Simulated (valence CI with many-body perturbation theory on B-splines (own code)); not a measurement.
Which ion has this spectrum?

A relativistic CI+MBPT calculation for an atom or ion with 14 electrons gives these levels (Ry):

| J | Parity | E | g |
| --- | --- | --- | --- |
| 0 | even | 0.00 |  |
| 1 | even | 50.71 | 1.48 |
| 2 | even | 51.50 | 1.15 |
| 2 | odd | 66.39 | 1.50 |
| 1 | odd | 68.63 | 1.05 |
| 2 | odd | 70.00 | 0.75 |
| 1 | odd | 74.12 | 0.89 |
| 2 | odd | 83.11 | 1.28 |
| 3 | odd | 83.27 | 1.10 |
| 1 | even | 86.06 | 0.45 |
| 2 | even | 86.73 | 1.11 |
| 3 | even | 98.76 | 1.33 |
| 2 | even | 99.99 | 1.03 |
| 2 | even | 102.87 | 1.31 |

The energies are calculated, and their last digits are not significant.

Question: Which is it?
A. Bi69+
B. Ra74+
C. At71+
D. Pb68+

Answer: C. At71+, ground level (3s^2 3p1/2^2) J=0.

Run time: the calculation behind this took 3.5 min on one thread of Arm Neoverse V1. The host was shared with other jobs, which can slow a run.
